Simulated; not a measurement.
The cluster Si₄C₄⁻, relaxed as a doublet with UKS r2SCAN-D4/def2-SVPD, starting from the GFN2-xTB geometry. Force threshold 0.02 eV/Å.

The relaxation made no stability test and no search for a lower SCF solution. Another isomer (doublet) lies 0.35 eV lower at PBE0-D4/def2-TZVPD; other spin states weren't run for this one.

Start:

```csv
atom,x (Å),y (Å),z (Å)
Si1,-0.9664,-0.7843,1.1461
Si2,4.2503,-3.0684,1.4114
Si3,1.0893,-1.5932,1.1843
Si4,-2.6510,3.5692,-2.5329
C5,-0.9194,0.4780,-0.1331
C6,-1.5253,1.3721,-0.7902
C7,2.6983,-2.2955,1.2751
C8,-1.9758,2.3221,-1.5607
```

| step | energy (eV) | largest force component (eV/Å) | SCF passes |
| --- | --- | --- | --- |
| 1 | -35634.4313 | 2.144 | 53 |
| 2 | -35634.6608 | 0.808 | 41 |
| 3 | -35634.7155 | 0.580 | 39 |
| 4 | -35634.8030 | 0.538 | 48 |
| 5 | -35634.8756 | 0.680 | 46 |
| 6 | -35634.9453 | 0.415 | 45 |
| 7 | -35634.9637 | 0.183 | 48 |
| 8 | -35634.9648 | 0.182 | 41 |
| 9 | -35634.9685 | 0.032 | 39 |
| 10 | -35634.9686 | 0.012 | 39 |

Force components are those of the run's own axes.

End:

```xyz
8

Si   -0.349   -0.656    0.784
Si    3.882   -3.582    2.084
Si    1.846   -1.322    0.610
Si   -3.196    3.588   -2.350
C    -0.924    0.612   -0.257
C    -1.618    1.496   -0.872
C     2.664   -2.549    1.520
C    -2.306    2.412   -1.520
```

By distances, no bond broke or formed. The bond that changes most is Si1–Si3, from 2.21 to 2.30 Å (atoms count from 1).

No frequencies were taken in this run, so the end may be a saddle point.

Run time 76 s (4 threads of Arm Neoverse V2 on a shared host).
